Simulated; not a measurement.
Results of a calculation; reference values are marked as such.
Isoelectronic series with 38 electrons, each ion in its NIST ground configuration. Code: a radial shooting solver on a logarithmic mesh with Libxc functionals. Model: scalar-relativistic Kohn-Sham, LDA (Slater exchange, Perdew-Wang correlation), spin-polarised, spherical densities, point nucleus; open shells are filled with parallel spins first (spin-orbit coupling, left out, can overturn this in heavy ions). Total energies (hartree) and mean radii <r> (bohr) (* marks an orbital that is empty in some or all of the ions):

[
 {"ion": "U54+", "configuration": "[Kr] 4d2", "E (hartree)": "-25751.3896", "5s up*": "0.4987", "4d down*": "0.3043", "4d up": "0.3042", "4p down": "0.3071", "4p up": "0.3070", "4s down": "0.2933"},
 {"ion": "Np55+", "configuration": "[Kr] 4d2", "E (hartree)": "-26429.9307", "5s up*": "0.4903", "4d down*": "0.2996", "4d up": "0.2995", "4p down": "0.3025", "4p up": "0.3024", "4s down": "0.2884"},
 {"ion": "Pu56+", "configuration": "[Kr] 4d2", "E (hartree)": "-27120.4609", "5s up*": "0.4821", "4d down*": "0.2951", "4d up": "0.2951", "4p down": "0.2979", "4p up": "0.2979", "4s down": "0.2837"},
 {"ion": "Am57+", "configuration": "[Kr] 4d2", "E (hartree)": "-27823.2118", "5s up*": "0.4741", "4d down*": "0.2908", "4d up": "0.2907", "4p down": "0.2935", "4p up": "0.2934", "4s down": "0.2791"},
 {"ion": "Cm58+", "configuration": "[Kr] 4d2", "E (hartree)": "-28538.4277", "5s up*": "0.4663", "4d down*": "0.2865", "4d up": "0.2865", "4p down": "0.2892", "4p up": "0.2892", "4s down": "0.2745"},
 {"ion": "Bk59+", "configuration": "[Kr] 4d2", "E (hartree)": "-29266.3668", "5s up*": "0.4586", "4d down*": "0.2824", "4d up": "0.2824", "4p down": "0.2850", "4p up": "0.2850", "4s down": "0.2701"},
 {"ion": "Cf60+", "configuration": "[Kr] 4d2", "E (hartree)": "-30007.3017", "5s up*": "0.4512", "4d down*": "0.2784", "4d up": "0.2783", "4p down": "0.2810", "4p up": "0.2809", "4s down": "0.2658"},
 {"ion": "Es61+", "configuration": "[Kr] 4d2", "E (hartree)": "-30761.5214", "5s up*": "0.4439", "4d down*": "0.2745", "4d up": "0.2745", "4p down": "0.2770", "4p up": "0.2769", "4s down": "0.2615"},
 {"ion": "Fm62+", "configuration": "[Kr] 4d2", "E (hartree)": "-31529.3323", "5s up*": "0.4369", "4d down*": "0.2707", "4d up": "0.2707", "4p down": "0.2731", "4p up": "0.2731", "4s down": "0.2574"},
 {"ion": "Md63+", "configuration": "[Kr] 4d2", "E (hartree)": "-32311.0601", "5s up*": "0.4299", "4d down*": "0.2670", "4d up": "0.2670", "4p down": "0.2693", "4p up": "0.2693", "4s down": "0.2533"},
 {"ion": "No64+", "configuration": "[Kr] 4d2", "E (hartree)": "-33107.0510", "5s up*": "0.4231", "4d down*": "0.2634", "4d up": "0.2634", "4p down": "0.2656", "4p up": "0.2656", "4s down": "0.2493"},
 {"ion": "Lr65+", "configuration": "[Kr] 4d2", "E (hartree)": "-33917.6747", "5s up*": "0.4165", "4d down*": "0.2599", "4d up": "0.2599", "4p down": "0.2620", "4p up": "0.2620", "4s down": "0.2454"},
 {"ion": "Rf66+", "configuration": "[Kr] 4d2", "E (hartree)": "-34743.3256", "5s up*": "0.4100", "4d down*": "0.2565", "4d up": "0.2564", "4p down": "0.2585", "4p up": "0.2585", "4s down": "0.2415"},
 {"ion": "Db67+", "configuration": "[Kr] 4d2", "E (hartree)": "-35584.4264", "5s up*": "0.4037", "4d down*": "0.2532", "4d up": "0.2531", "4p down": "0.2551", "4p up": "0.2550", "4s down": "0.2378"},
 {"ion": "Sg68+", "configuration": "[Kr] 4d2", "E (hartree)": "-36441.4303", "5s up*": "0.3974", "4d down*": "0.2499", "4d up": "0.2499", "4p down": "0.2517", "4p up": "0.2517", "4s down": "0.2341"},
 {"ion": "Bh69+", "configuration": "[Kr] 4d2", "E (hartree)": "-37314.8249", "5s up*": "0.3913", "4d down*": "0.2467", "4d up": "0.2467", "4p down": "0.2484", "4p up": "0.2484", "4s down": "0.2304"},
 {"ion": "Hs70+", "configuration": "[Kr] 4d2", "E (hartree)": "-38205.1358", "5s up*": "0.3853", "4d down*": "0.2436", "4d up": "0.2436", "4p down": "0.2452", "4p up": "0.2452", "4s down": "0.2268"}
]

Cost: 17 timed runs behind this took 0.23 to 0.24 s of wall time each (median 0.24 s), on one thread (processor not recorded).
